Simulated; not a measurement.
One change: `C[SiH]1[CH2][AlH]1` becomes `C[SiH]1[CH2][Al]1[SH]`.

PBE0-D4/def2-TZVP geometries, multiplicity 1. Each molecule was computed in one conformer, which needn't be the lowest.

| property | `C[SiH]1[CH2][AlH]1` |
| --- | --- |
| size of the dipole moment (B3LYP/def2-TZVPP) / D | 0.61 |
| size of the dipole moment (PBE/def2-TZVPP) / D | 0.67 |
| size of the dipole moment (ωB97M-V/def2-TZVPP) / D | 0.62 |
| HOMO energy (B3LYP/def2-TZVPP) / eV | -5.62 |
| HOMO energy (ωB97M-V/def2-TZVPP) / eV | -7.74 |
| HOMO energy (PBE0/def2-TZVPP) / eV | -5.79 |

(1) Give the same properties after the change, and the shifts. (Best estimate.)

Results:

(1) Computed: 
```
                                          property  `C[SiH]1[CH2][Al]1[SH]`  shift
  size of the dipole moment (B3LYP/def2-TZVPP) / D                     1.13   0.52
    size of the dipole moment (PBE/def2-TZVPP) / D                     1.11   0.44
size of the dipole moment (ωB97M-V/def2-TZVPP) / D                     1.12   0.50
               HOMO energy (B3LYP/def2-TZVPP) / eV                    -5.73  -0.11
             HOMO energy (ωB97M-V/def2-TZVPP) / eV                    -7.85  -0.11
                HOMO energy (PBE0/def2-TZVPP) / eV                    -5.91  -0.12
```

With PBE0 the HOMO falls by 0.12 eV and the LUMO rises by 0.32 eV, so the gap widens by about 0.44 eV. PBE moves the HOMO by -0.10 eV and ωB97M-V by -0.11 eV. The zero-point energy changes by 9.4 kJ/mol with +3 modes. Dipoles are sizes alone; their direction can turn.

B3LYP here is the variant with VWN-RPA as its local correlation; programs differ in this.

Positive LUMOs are unbound, so they and the gaps depend on the basis.

Wall-clock times of runs on species here (11 to 12 atoms): PBE0-D4/def2-TZVPP single point (2 runs), 3.2 to 4.7 s each; B97M-V/def2-TZVPP single point (2 runs), 6 to 9 s each; wB97M-V/def2-TZVPP single point (2 runs), 12 to 17 s each; PBE0-D4/def2-TZVP relaxation (2 runs), 35 to 51 s each; PBE0-D4/def2-TZVP vibrational analysis (2 runs), 2.3 min each. They ran on 2 to 4 threads of AMD EPYC 9B14 or Arm Neoverse V1 (where recorded). Some hosts were shared with other jobs. The program was a development build.
